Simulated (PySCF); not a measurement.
C₆H₁₀FN.
SMILES: `CC[C@@H](F)CCC#N`

The closed-shell SCF was solved with PySCF and density fitting under several settings on one GFN2-xTB geometry (grid level 2 and gas phase unless stated).

```
       settings  basis functions  SCF cycles     E (Eh)  HOMO (eV)  LUMO (eV)  dipole (D)
B97-2/def2-SVPD              243          14  -388.8483      -8.99       0.37        3.74
   PBE/def2-SVP              162          16  -388.4693      -7.56      -0.07        3.44
```

Estimate the rows for these settings: (1) PW91/pcSseg-1, start guess sap; (2) PBE0/6-31G, fitting basis def2-universal-jkfit.

```csv
settings,basis functions,SCF cycles,E (Eh),HOMO (eV),LUMO (eV),dipole (D)
"PW91/pcSseg-1, start guess sap",186,20,-389.0544,-7.81,-0.37,3.59
"PBE0/6-31G, fitting basis def2-universal-jkfit",92,10,-388.6951,-9.05,1.16,3.63
```

Over all rows, what range does the HOMO–LUMO gap span?

From 7.44 eV (PW91/pcSseg-1, start guess sap) to 10.21 eV (PBE0/6-31G, fitting basis def2-universal-jkfit). The functional of the narrowest has no exact exchange, that of the widest 25 % exact exchange.

And the dipole moment?

From 3.44 D (PBE/def2-SVP) to 3.74 D (B97-2/def2-SVPD); the largest is 1.09 times the smallest, and the median is 3.61 D.

Whole jobs, the steps after the SCF included, on one thread, Arm Neoverse N1 (aarch64), no GPU (shared host):

| settings | work after the SCF | wall time | peak memory |
| --- | --- | --- | --- |
| B97-2/def2-SVPD | 3 singlets by full TDDFT, polarisability | 72 s | 1.0 GiB |
| PBE/def2-SVP | 6 singlets by full TDDFT, 2 Tamm–Dancoff triplets, polarisability | 56 s | 0.54 GiB |
| PW91/pcSseg-1, start guess sap | shieldings, charges and field gradients | 90 s | 0.74 GiB |
| PBE0/6-31G, fitting basis def2-universal-jkfit | shieldings, charges and field gradients | 21 s | 0.60 GiB |

Cycle counts include a coarse-grid stage where the run had one.

The values belong to the conformer `[CH3:1][CH2:2][C@@H:3]([F:4])[CH2:5][CH2:6][C:7]#[N:8]`: C1–C2–C3–F4 64°, C2–C3–C5–C6 177°, C3–C5–C6–C7 -67°.
